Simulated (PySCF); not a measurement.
Consider ethyldichloroborane, `CCB(Cl)Cl` (C2H5BCl2). Atom numbers as in the mapped SMILES `[CH3:1][CH2:2][B:3]([Cl:4])[Cl:5]`.

Energies: M06-2X/def2-TZVP (PySCF, density fitting, integration grid level 3) on PBE0-D3(BJ)/def2-SVP structures. Zero-point and thermal terms (298.15 K, 1 bar) come from unscaled GFN2-xTB harmonic frequencies, with soft modes damped to free rotors in the entropy. These were taken at the GFN2-xTB minima.

Task: Rank these bonds by dissociation enthalpy, weakest first.
A. C2–H
B. C1–H
C. B3–Cl4
D. C1–C2

Result: D (342 kJ/mol), A (366 kJ/mol), B (418 kJ/mol), C (510 kJ/mol).

Not ranked, since the method can't order them against a listed neighbour: C2–B3 (423 kJ/mol).

Task: For C1–H, what are ΔE (electronic) and ΔG(298 K) of the homolysis?

Result: ΔE = 451 and ΔG = 381 kJ/mol, beside ΔH = 418 kJ/mol. The radicals are `[CH2]CB(Cl)Cl` and H•.

Note: spin-orbit coupling is left out of the energies, which matters for open shells on the heavier atoms; the order of C1–H and C2–B3 is undecided: the gaps lie inside the method's error (some 10 kJ/mol, one structure a species).

Time and hardware: a run of the PySCF calculation behind this (10 atoms in its input) took 6.4 min of wall time on one thread of Arm Neoverse N1, with a peak memory of 0.58 GiB. The host was shared, so the time is rough.
